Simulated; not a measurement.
The numbers below are computed, except where a source is named.
Cn, configuration [Rn] 5f14 6d10 7s2 (a chosen configuration; the ground configuration is not known). Level of theory: scalar-relativistic Kohn-Sham, PBE, spin-polarised, spherical densities, finite nucleus; Fermi nuclear charge, rms radius 6.07 fm (estimated from 0.836 A^(1/3) + 0.57 fm) (a radial shooting solver on a logarithmic mesh with Libxc functionals).

Unscreened Slater integrals over Kohn-Sham orbitals (eV). They are taken over the spin-up orbitals.

\begin{tabular}{lr}
integral & value \\ \hline
F0(6d,6d) & 14.108 \\
F2(6d,6d) & 7.3651 \\
F4(6d,6d) & 4.8894 \\
F0(6d,7s) & 11.350 \\
G2(6d,7s) & 3.9918 \\
F0(6d,6p) & 16.494 \\
F2(6d,6p) & 7.9151 \\
G1(6d,6p) & 8.7780 \\
G3(6d,6p) & 5.5175 \\
F0(6d,5f) & 17.930 \\
F2(6d,5f) & 5.1545 \\
F4(6d,5f) & 2.5294 \\
G1(6d,5f) & 1.6674 \\
G3(6d,5f) & 1.5179 \\
G5(6d,5f) & 1.2314 \\
F0(7s,7s) & 9.9950 \\
F0(7s,6p) & 12.298 \\
G1(7s,6p) & 1.3334 \\
F0(7s,5f) & 12.873 \\
G3(7s,5f) & 0.49608 \\
F0(6p,6p) & 20.979 \\
F2(6p,6p) & 11.491 \\
F0(6p,5f) & 24.639 \\
F2(6p,5f) & 9.9352 \\
G2(6p,5f) & 4.6850 \\
G4(6p,5f) & 3.7607 \\
F0(5f,5f) & 34.593 \\
F2(5f,5f) & 17.668 \\
F4(5f,5f) & 11.803 \\
F6(5f,5f) & 8.7833 \\
\end{tabular}

The run behind this took 0.57 s of wall time on one thread (processor not recorded).
